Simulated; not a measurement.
Reactions of C$_{2}$H$_{7}$NO$_{2}$Si (`CC(=N)O[SiH2]O`).

Computed with an electronic-structure code on PBE0-D4/def2-TZVP structures; ΔE is electronic, products minus reactants. CBS: MP2 limit from def2 TZ/QZ plus the TZ coupled-cluster correction, frozen cores. This one scheme is used for every species, atoms too. DFT in def2-TZVPP. No spin–orbit coupling; open shells (•) take unrestricted orbitals. Spin–orbit coupling would lower the free atoms: a little for C, O, Si. One conformer a species, not always the lowest.

| reaction | CCSD(T)/CBS(def2) (kcal/mol) |
| --- | --- |
| `CC(=N)O[SiH2]O` + `PS` → `O[SiH2]PS` + `CC(=N)O` | 21.6 |
| `CC(=N)O[SiH2]O` + `[CH3][AlH][OH]` → `[CH3][AlH][O][SiH2]O` + `CC(=N)O` | -4.6 |
| `CC(=N)O[SiH2]O` + NH₃ → `CC(=N)N` + `O[SiH2]O` | ? |
| `CC(=N)O[SiH2]O` + `[NH2][AlH2]` → `O[SiH2][NH][AlH2]` + `CC(=N)O` | ? |
| `CC(=N)O[SiH2]O` → `CC(=N)O` + `O[SiH]` | 71.6 |
| `CC(=N)O[SiH2]O` + HCl → `CC(=N)Cl` + `O[SiH2]O` | 6.1 |
| `CC(=N)O[SiH2]O` + `NC=O` → `O=CN[SiH2]O` + `CC(=N)O` | 9.1 |
| `CC(=N)O[SiH2]O` + H₂S → `O[SiH2]S` + `CC(=N)O` | ? |
| `CC(=N)O[SiH2]O` + `N#CN` → `N#CN[SiH2]O` + `CC(=N)O` | 10.0 |
| `CC(=N)O[SiH2]O` → 2 C• + 7 H• + N• + 2 O• + Si• | 1234.5 |

Question: Fill in the missing values. (Estimate.)

Answer: Computed: `CC(=N)O[SiH2]O` + NH₃ → `CC(=N)N` + `O[SiH2]O`: +2.5 kcal/mol; `CC(=N)O[SiH2]O` + `[NH2][AlH2]` → `O[SiH2][NH][AlH2]` + `CC(=N)O`: +10.1 kcal/mol; `CC(=N)O[SiH2]O` + H₂S → `O[SiH2]S` + `CC(=N)O`: +11.0 kcal/mol.

Largest T1 diagnostic: 0.016, for `O[SiH]`.

Wall-clock times of runs on species here (2 to 13 atoms): PBE0-D4/def2-TZVPP single point (20 runs), 0.2 to 4.7 s each on 2 to 4 threads, plus one NVIDIA H100 GPU for one of the runs; PBE0-D4/def2-TZVP vibrational analysis (18 runs), 1.5 s to 2.3 min each on 2 to 4 threads. They ran on various AMD EPYC, Arm Neoverse and Intel Xeon processors (where recorded). Some hosts and some GPUs were shared, so the times are rough. The program was a development build.
